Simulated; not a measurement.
Question: The table gives one normalised radial function P(r) = r R(r) of Ds in [Rn] 5f14 6d9 7s1 (r in bohr). Method: scalar-relativistic Kohn-Sham, LDA (Slater exchange, Perdew-Wang correlation), spin-unpolarised, spherical densities, finite nucleus; Fermi nuclear charge, rms radius 6.05 fm (estimated from 0.836 A^(1/3) + 0.57 fm); computed with a radial shooting solver on a logarithmic mesh with Libxc functionals.

r,P
0.001168,0.0000
0.001873,0.0000
0.002979,0.0000
0.004776,0.0000
0.007656,0.0002
0.01218,0.0010
0.01952,0.0052
0.0313,0.0240
0.04978,0.0927
0.0798,0.2884
0.1269,0.6102
0.2035,0.6759
0.3262,-0.1219
0.5188,-1.1474
0.8318,-1.1075
1.333,-0.4365
2.121,-0.0771
3.4,-0.0048
5.407,-0.0001
8.669,0.0000

Which n and l does it have? It may be an empty orbital.

Answer: n = 5, l = 3: the number of nodes gives n - l - 1 = 1, the rise at small r (about r^(l+1), flatter next to the nucleus through relativity) gives l, and the extent must fit the shell. The curve is that of 5f. 5f: eigenvalue -55.859 eV, 1 radial node at r = 0.310 bohr, <r> = 0.752 bohr, 90 % of the charge inside 1.14 bohr.

Timing: the calculation behind this took 1.1 s (wall time) on one thread (processor not recorded).
